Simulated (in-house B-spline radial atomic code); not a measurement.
Radial electron density of Db LXVI (Db65+), [Kr] 4d4. Computed with an all-electron radial atomic-structure program (B-spline basis): Dirac-Hartree-Fock, average of configuration, Fermi nucleus of rms radius 5.95995 fm.

Columns: r (bohr), 4πr²n(r) (electrons per bohr), bar.

```
 0.00019     5.77 #
0.000228    7.526 ##
0.000273    9.695 ##
0.000327     12.4 ###
0.000392    15.75 ###
 0.00047    19.88 ####
0.000563    24.91 #####
0.000674    30.99 #######
0.000808    38.36 ########
0.000968     47.1 ##########
 0.00116     57.4 ############
 0.00139     69.3 ###############
 0.00166    82.55 ##################
 0.00199     97.5 #####################
 0.00239    113.7 ########################
 0.00286      130 ############################
 0.00342    145.7 ###############################
  0.0041    159.9 ##################################
 0.00491    170.9 ####################################
 0.00589    177.4 ######################################
 0.00705    178.4 ######################################
 0.00845      174 #####################################
  0.0101      166 ###################################
  0.0121    157.3 #################################
  0.0145    152.5 ################################
  0.0174    156.1 #################################
  0.0208      169 ####################################
   0.025    188.4 ########################################
  0.0299    204.2 ###########################################
  0.0358    207.4 ############################################
  0.0429    194.2 #########################################
  0.0514    173.4 #####################################
  0.0616    162.8 ###################################
  0.0738    172.9 #####################################
  0.0884    191.4 #########################################
   0.106    189.5 ########################################
   0.127    153.3 #################################
   0.152    104.9 ######################
   0.182    77.88 #################
   0.218    74.75 ################
   0.261    68.16 ##############
   0.313    44.42 #########
   0.375    18.64 ####
   0.449    4.742 #
   0.538   0.6726 
   0.644  0.04953 
   0.772 0.001619 
   0.924 2.171e-05
```

On this grid the curve has 3 maxima, near 0.00705, 0.0358, 0.0884 bohr.

The 4p1/2 radial function P(r) = rR(r), positive near the nucleus, with its small component Q(r) (sign convention: Q ≈ (P' + κP/r)/2c):

```csv
r (bohr),P,Q
0.00019,0.03026,0.07751
0.000273,0.04339,0.09927
0.000392,0.05952,0.1257
0.000563,0.08005,0.1576
0.000808,0.1069,0.1957
0.00116,0.1428,0.2404
0.00166,0.1916,0.2904
0.00239,0.2607,0.3446
0.00342,0.3554,0.3958
0.00491,0.4864,0.4352
0.00705,0.6578,0.4462
0.0101,0.8566,0.4076
0.0145,1.033,0.2991
0.0208,1.06,0.1189
0.0299,0.737,-0.09349
0.0429,-0.0775,-0.2378
0.0616,-1.127,-0.2075
0.0884,-1.458,-0.01123
0.127,-0.1431,0.1573
0.182,1.899,0.1241
0.261,2.295,0.002049
0.375,0.996,-0.02649
0.538,0.1419,-0.006018
0.772,0.004554,-0.0002395
```

Timing: a run of the calculation behind this needed 0.51 s on one thread (processor not recorded).
